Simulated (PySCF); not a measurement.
# Excitation energies in several basis sets

Compound: C3H10AlN.
SMILES: `C=C[CH2][AlH2-][NH3+]`

TDDFT with PBE0 (PySCF), vertical singlets, core orbitals frozen in the response, spherical d and f functions. One conformer (not necessarily the lowest) at the PBE0-D3(BJ)/def2-SVP geometry, without solvent, vibrations or thermal averaging.

```json
{"basis": "6-31G*", "functions": "94", "diffuse": "no", "S1 (eV)": "5.63", "S2 (eV)": "6.11", "S3 (eV)": "6.64", "S4 (eV)": "6.81", "S5 (eV)": "7.09", "LUMO (eV)": "0.59", "α (au)": "66.3"}
{"basis": "6-31+G*", "functions": "114", "diffuse": "yes", "S1 (eV)": "4.92", "S2 (eV)": "5.64", "S3 (eV)": "5.80", "S4 (eV)": "6.01", "S5 (eV)": "6.14", "LUMO (eV)": "-0.44", "α (au)": "77.1"}
{"basis": "def2-SVP", "functions": "124", "diffuse": "no", "S1 (eV)": "5.74", "S2 (eV)": "6.02", "S3 (eV)": "6.70", "S4 (eV)": "6.78", "S5 (eV)": "6.85", "LUMO (eV)": "0.34", "α (au)": "69.9"}
{"basis": "def2-SVPD", "functions": "184", "diffuse": "yes", "S1 (eV)": "5.23", "S2 (eV)": "5.75", "S3 (eV)": "6.16", "S4 (eV)": "6.21", "S5 (eV)": "6.60", "LUMO (eV)": "-0.19", "α (au)": "82.0"}
{"basis": "aug-cc-pVDZ", "functions": "209", "diffuse": "yes", "S1 (eV)": "4.78", "S2 (eV)": "5.54", "S3 (eV)": "5.63", "S4 (eV)": "5.77", "S5 (eV)": "5.84", "LUMO (eV)": "-0.68", "α (au)": "84.4"}
{"basis": "def2-TZVP", "functions": "221", "diffuse": "no", "S1 (eV)": "5.34", "S2 (eV)": "5.80", "S3 (eV)": "6.34", "S4 (eV)": "6.40", "S5 (eV)": "6.66", "LUMO (eV)": "-0.01", "α (au)": "78.4"}
{"basis": "def2-TZVPD", "functions": "281", "diffuse": "yes", "S1 (eV)": "4.99", "S2 (eV)": "5.65", "S3 (eV)": "5.87", "S4 (eV)": "6.02", "S5 (eV)": "6.26", "LUMO (eV)": "-0.43", "α (au)": "83.5"}
```

Compare the sets with the largest diffuse one.

States are compared by their number. Against the largest diffuse basis here (def2-TZVPD, itself not a converged limit), sets without diffuse functions differ by up to 0.75 eV in S1 and 0.83 eV in S5; the smaller diffuse sets differ by up to 0.24 and 0.42 eV. State by state, the largest deviation of a set without diffuse functions is S1 0.75, S2 0.46, S3 0.83, S4 0.79, S5 0.83 eV. The same number needn't mean the same state in each row. Against def2-TZVPD the polarisability deviates by -21% in 6-31G*, -8% in 6-31+G*, -16% in def2-SVP, -2% in def2-SVPD, +1% in aug-cc-pVDZ, -6% in def2-TZVP. A single + in a Pople set puts diffuse functions on heavy atoms only.

Wall-clock times with 15 atoms in the input: TDDFT PBE0/6-31G*, 10 s; TDDFT PBE0/6-31+G*, 22 s; TDDFT PBE0/def2-SVP, 24 s; TDDFT PBE0/aug-cc-pVDZ, 55 s; TDDFT PBE0/def2-TZVP, 58 s; TDDFT PBE0/def2-SVPD, 79 s; TDDFT PBE0/def2-TZVPD, 84 s. They ran on one thread of Arm Neoverse N1 or Arm Neoverse V1. The times give a sense of scale, and aren't a controlled comparison. The hosts were shared with other jobs.
